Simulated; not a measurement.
Results of a calculation; reference values are marked as such.
U I, 92 electrons, occupied as [Rn] 5f2 6d1 7s2 7p1 (not the ground configuration). Code: a radial shooting solver on a logarithmic mesh with Libxc functionals. Model: Dirac Kohn-Sham, PBE, spin-unpolarised, spherical densities, finite nucleus; open shells are shared between the two j in proportion to 2j + 1; Fermi nuclear charge, rms radius 5.8571 fm.

Normalised radial functions P(r) = r R(r) (large component), r in bohr:

r	5f7/2	7s1/2
0.001246	0.0000	0.0274
0.001743	0.0000	0.0331
0.002419	0.0000	0.0389
0.003359	0.0000	0.0440
0.0047	0.0000	0.0470
0.006524	0.0000	0.0454
0.009057	0.0001	0.0365
0.01267	0.0002	0.0168
0.01759	0.0008	-0.0132
0.02442	0.0026	-0.0476
0.03418	0.0079	-0.0700
0.04744	0.0219	-0.0545
0.06586	0.0559	0.0095
0.09216	0.1285	0.0862
0.1279	0.2467	0.0817
0.1776	0.3830	-0.0394
0.2485	0.4393	-0.1378
0.345	0.2815	-0.0218
0.4789	-0.1152	0.1778
0.6702	-0.5976	0.1082
0.9303	-0.8767	-0.1995
1.291	-0.8486	-0.2825
1.807	-0.6063	0.0652
2.509	-0.3332	0.4802
3.483	-0.1414	0.5995
4.873	-0.0432	0.4092
6.765	-0.0089	0.1637
9.391	-0.0010	0.0363
13.14	-0.0001	0.0036
18.24	0.0000	0.0001

5f7/2: eigenvalue -8.324 eV, 1 radial node at r = 0.441 bohr, <r> = 1.40 bohr, 90 % of the charge inside 2.25 bohr. 7s1/2: eigenvalue -5.858 eV, 6 radial nodes at r = 0.0154, 0.0634, 0.163, 0.356, 0.757, 1.72 bohr, <r> = 3.76 bohr, 90 % of the charge inside 5.44 bohr.

Timing: the run behind this took 0.23 s (wall time) on one thread of Intel Xeon Platinum 8488C. The host was shared with other jobs, which can slow a run.
